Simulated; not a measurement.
Reactions of `F[SiH]([AlH2])[GeH3]`.

Computed with an electronic-structure code on PBE0-D4/def2-TZVP structures; ΔE is electronic, products minus reactants. CCSD(T)/CBS is the MP2 limit (def2-TZVPP, def2-QZVPP) plus CCSD(T) − MP2 in def2-TZVPP, frozen cores. This one scheme is used for every species, atoms too. No spin–orbit coupling; open shells (•) take unrestricted orbitals. Spin–orbit coupling would lower the free atoms: a little for Al, F, Si; clearly for Ge. For Ge outer-core shells are correlated without core-valence functions, so the limit isn't a true one: a few kJ/mol of doubt a bond, and 10 to 20 or more in all where bonds break to atoms. Scalar relativity is left out up to krypton. Each species was taken in one conformer, which may not be the lowest.

```
                                                                    reaction  MP2/CBS(def2) (kcal/mol)  CCSD(T)/CBS(def2) (kcal/mol)
           `F[SiH]([AlH2])[GeH3]` + CH₃NH₂ → `C[NH][GeH3]` + `F[SiH2][AlH2]`                       3.6                           4.8
            `F[SiH]([AlH2])[GeH3]` + `CCO` → `CC[O][GeH3]` + `F[SiH2][AlH2]`                      -2.2                          -1.1
`F[SiH]([AlH2])[GeH3]` + `OP[SiH3]` → `O[P]([AlH2])[SiH3]` + `F[SiH2][GeH3]`                     -12.9                         -11.1
                        `F[SiH]([AlH2])[GeH3]` + H₂ → `F[SiH2][AlH2]` + GeH₄                       0.5                          -0.3
                        `F[SiH]([AlH2])[GeH3]` → Al• + F• + Ge• + 6 H• + Si•                     667.1                         670.3
      `F[SiH]([AlH2])[GeH3]` + `F[SiH3]` → `F[SiH2][AlH2]` + `F[SiH2][GeH3]`                       2.6                           2.2
       `F[SiH]([AlH2])[GeH3]` + `BCCl` → `B[CH](Cl)[GeH3]` + `F[SiH2][AlH2]`                       2.0                           3.6
          `F[SiH]([AlH2])[GeH3]` + `BNC` → `B[N](C)[GeH3]` + `F[SiH2][AlH2]`                       3.2                           4.5
```

Largest T1 diagnostic: 0.018, for Al•.

Wall-clock times of runs on species here (2 to 12 atoms): PBE0-D4/def2-TZVPP single point (16 runs), 0.05 to 6 s each on 2 to 4 threads; PBE0-D4/def2-TZVP vibrational analysis (15 runs), 0.15 s to 3.7 min each on 2 to 4 threads, plus one NVIDIA H100 GPU for one of the runs. They ran on various AMD EPYC, Arm Neoverse and Intel Xeon processors (where recorded). Some hosts and some GPUs were shared, so the times are rough. The program was a development build.
